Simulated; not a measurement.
The numbers below are computed, except where a source is named.
Exchange energies: the exact (Fock) value of the Kohn-Sham orbitals and density-functional approximations, as 100 (|E| - |E exact|)/|E exact|, negative where the magnitude is too small. Species: Og [Rn] 5f14 6d10 7s2 7p6; Tl+ [Hg]; In3+ [Kr] 4d10; H 1s1. Level of theory: non-relativistic Kohn-Sham, exchange-only LDA, spin-polarised, spherical densities, point nucleus (a radial shooting solver on a logarithmic mesh with Libxc functionals). Every spin shell is full or empty, so the densities are truly spherical. Functionals are evaluated on that one density, not self-consistently.

functional             Og       Tl+      In3+          H
exact (hartree)  -645.552  -351.691  -153.005  -0.294561
LDA                 -3.22     -3.76     -4.93     -14.03
PW86                -0.54     -0.38     -0.22      +0.16
OPTX                +2.29     +1.93     +1.21      -0.28
AM05                -3.08     -3.57     -4.57     -10.80
B86b                -0.06     +0.02     -0.03      -0.69
G96                 +0.45     +0.48     +0.33      -0.07
APBE                +0.14     +0.26     +0.28      -0.07
TASK                -1.60     -1.80     -2.23      +0.23
MVS                 -0.02     +0.08     +0.07      +0.25

Cost: 4 timed runs behind this took 0.06 to 0.38 s of wall time each, on one thread (processor not recorded).
